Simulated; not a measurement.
A structure drawn as `Cl[SiH2]C[SiH2]Cl`, with this starting geometry:

Cartesian coordinates in Å:
```
Cl 0.530 -1.324 2.905
Si -0.233 -1.000 1.077
C 0.552 0.514 0.340
Si -0.049 0.685 -1.381
Cl -1.989 1.388 -1.392
H 0.151 -2.249 0.255
H -1.694 -0.894 1.155
H 0.355 1.396 0.929
H 1.629 0.414 0.345
H 0.757 1.663 -2.092
H -0.009 -0.593 -2.142
```

Total charge 0; spin multiplicity 1.

Relax it with the program at PBE-D4/def2-SVP and then PBE0-D4/def2-TZVP. Is the drawn bonding still there?

Yes, every drawn bond is still there and no new one forms.

Give the relaxed structure. (Best estimate.)

The calculation gave: 
Z-matrix (Å, degrees):
```
Si
C 1 1.864
Cl 1 2.061 2 109.4
H 1 1.479 2 111.4 3 118.6
H 1 1.483 2 110.7 3 -118.0
Si 2 1.860 1 114.5 3 165.0
H 2 1.094 1 109.0 3 -71.5
H 2 1.097 1 108.4 3 45.2
Cl 6 2.061 2 109.4 1 49.5
H 6 1.482 2 111.9 1 168.5
H 6 1.482 2 110.5 1 -68.5
```
No frequency check was run.

Atoms count as bonded under 1.1 times the sum of their covalent radii (H–H under 0.85 Å, pairs among N, O and F under 1.55 Å), and a drawn bond as lost past 1.3 times.

Wall-clock time of a run on this molecule (11 atoms): PBE0-D4/def2-TZVP relaxation, 55 s. It ran on 4 threads of Arm Neoverse V2. The host was shared with other jobs. The program was a development build.
